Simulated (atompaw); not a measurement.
magnesium: PAW (atompaw) pseudisation with PBE, scalar-relativistic reference atom.

atompaw 4.2.0.5 was run on this input:

```
Mg 12
GGA-PBE scalarrelativistic loggrid 1500 logderivrange -7 5 301
3 3 0 0 0 0
3 0 0
3 1 0
0 0 0
c
c
v
v
v
2
2.30 2.20 2.25 1.20
y
-0.5
n
n
y
0.4
y
2.4
n
custom polynom gramschmidtortho besselshape
3 0 troulliermartins
2.15
2.30
0.90
1.50
2.30
2.30
PWSCFOUT
UPFDX 0.0125d0 UPFXMIN -7.d0 UPFZMESH 12.d0
END
```

Command:

```bash
atompaw < Mg.input > Mg.log
```

Output (summary file):

```
Completed calculations for Mg (AE)

 Exchange-correlation type: GGA, Perdew-Burke-Ernzerhof

 Radial integration grid is logarithmic
 r0 =   6.5145318E-04 h =   7.8174382E-03   n =      1500 rmax =   8.0000000E+01

 Scalar relativistic calculation

 AEatom converged in  19 iterations
   nz     =  12.00
   delta  =       3.994809373207E-17

 All Electron Orbital energies:
  n  l      occupancy      energy
  1  0      2.0000000E+00 -9.4093743E+01
  2  0      2.0000000E+00 -7.3475382E+00
  3  0      0.0000000E+00 -1.3452740E+00
  2  1      6.0000000E+00 -4.9027526E+00
  3  1      0.0000000E+00 -9.4721758E-01

 Total energy
   Total                    :     -398.87029496446860

 ---
 Completed calculations for Mg (SC)

 Exchange-correlation type: GGA, Perdew-Burke-Ernzerhof

 Radial integration grid is logarithmic
 r0 =   6.5145318E-04 h =   7.8174382E-03   n =      1500 rmax =   8.0000000E+01

 Scalar relativistic calculation

 SCatom converged in   1 iterations
   nz     =  12.00
   delta  =       6.480432775220E-20

 Valence Electron Orbital energies:
  n  l      occupancy      energy
   3  0      0.0000000E+00 -1.3452740E+00
   2  1      6.0000000E+00 -4.9027526E+00
   3  1      0.0000000E+00 -9.4721758E-01

 Total energy
   Total                    :     -398.87029496436736
   Valence                  :      -93.56357003970933

 PAW parameters:
       lmax =            2
         rc =    2.2993686233087440
        irc =         1046
   rc_shape =    2.2112016247536781
    rc_vloc =    2.2636877537014746
    rc_core =    1.2014490961176927
   Vloc: Norm-conserving Troullier-Martins with l= 3;e=   0.0000E+00
   Projector type: polynomial pseudization + Gram-Schmidt ortho.
   Bessel compensation charge shape zeroed at   2.2112E+00

 Number of basis functions     6
 No.   n  nodes  l      Energy         Cp coeff         Occ
  1    3    2    0   -0.1345274E+01  0.1000000E+01  0.0000000E+00
  2  999    3    0   -0.5000000E+00 -0.1736235E-01  0.0000000E+00
  3    2    0    1   -0.4902753E+01  0.1000000E+01  0.6000000E+01
  4    3    1    1   -0.9472176E+00  0.1754479E+01  0.0000000E+00
  5  999    0    2    0.4000000E+00  0.1000000E+01  0.0000000E+00
  6  999    1    2    0.2400000E+01  0.3513132E+00  0.0000000E+00

 Eigenvalues of overlap operator (in the basis of projectors):
    1        8.21518122E-02
    2        1.55271616E-01
    3        8.58423856E-01
    4        1.77690939E+00
    5        6.13993054E+00
    6        4.42678438E+03

 Orbital leakage outside PAW augmentation regions
   orb  is_core?  %out_of_sphere
   1 0    T           0.00
   2 0    T           0.05
   3 0    F          53.10
   2 1    F           0.18
   3 1    F          69.10

 Summary of PAW energies
   Total valence energy     :    -93.56356960462219
   Smooth energy            :     33.01471262141144
   One center               :   -126.57828222603362
   Smooth kinetic           :     45.06954081854114
   Vloc energy              :     -6.56266385469565
   Smooth exch-corr         :     -8.78298286886158
   One-center xc            :    -23.12308415591489
```

The run took about 1.2 s on one core of a shared server CPU.
